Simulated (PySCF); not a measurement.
**Po⁻ (polonium, charge -1) across methods**

[Xe] 4f14 5d10 6s2 6p5, 2P determinant. Computed with PySCF 2.14 in x2c-TZVPPall with one added diffuse shell each of s, p, d, f type (12s8p7d4f, 99 functions), with the spin-free X2C one-electron Hamiltonian (Gaussian nucleus).

```tsv
method	E (hartree)	mean ε 6s β (eV)	mean ε 6p α (eV)	mean ε 6p β (eV)	Σ⟨r²⟩ (bohr²)	⟨S²⟩
PBE	-22197.95	-9.820	0.223	0.737	99.18	0.754
UHF	-22191.56442	-14.484	-2.796	-1.858	97.64	0.762
B97-3	-22197.30	-11.218	-0.636	-0.039	98.31	0.754
PBE0	-22197.64	-11.183	-0.652	-0.059	97.58	0.755
PW91	-22199.92	-9.884	0.194	0.702	98.99	0.753
LDA	-22184.77	-10.135	0.110	0.593	98.73	0.752
r2SCAN	-22197.86	-10.088	-0.021	0.598	97.70	0.758
BLYP	-22199.08	-9.796	0.400	0.836	100.2	0.752
```

Spin-orbit coupling, absent here, splits the open shell strongly.

The highest occupied level is positive at PBE, PW91, LDA, r2SCAN, BLYP: only the finite basis holds that electron, which in a density functional comes from self-interaction.
